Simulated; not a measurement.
Input:

```yaml
crystal:
  periodic: [false, false, false]
  atoms:
    - { symbol: B, position_ang: [-0.005432, 0.26079, -0.036818] }
    - { symbol: H, position_ang: [-0.002388, 0.33673, 1.153154] }
    - { symbol: F, position_ang: [1.129437, 0.280997, -0.705066] }
    - { symbol: F, position_ang: [-1.145056, 0.219828, -0.695579] }
    - { symbol: Cl, position_ang: [0.087194, -2.589608, 1.090606] }
    - { symbol: H, position_ang: [0.065145, -1.432437, 1.753403] }
basis:
  gaussian: { orbitals: "6-31G*" }
hamiltonian:
  xc: b3lyp
  dispersion: d4
relax:
  f_tol: 0.03
  max_steps: 50
```

Run as:

```bash
$ dft run input.yaml --threads 1 --pin off --max-ram 2048MiB --backend cpu --events-out ev --progress --plain --runs-dir out
```

Hardware: 1 thread of Intel(R) Xeon(R) Platinum 8375C CPU @ 2.90GHz (Ice Lake) (shared host).

Task: Roughly how long does this run take, and how much memory?

Result: 30 s, with a peak of 0.15 GiB, for 18 ionic steps.
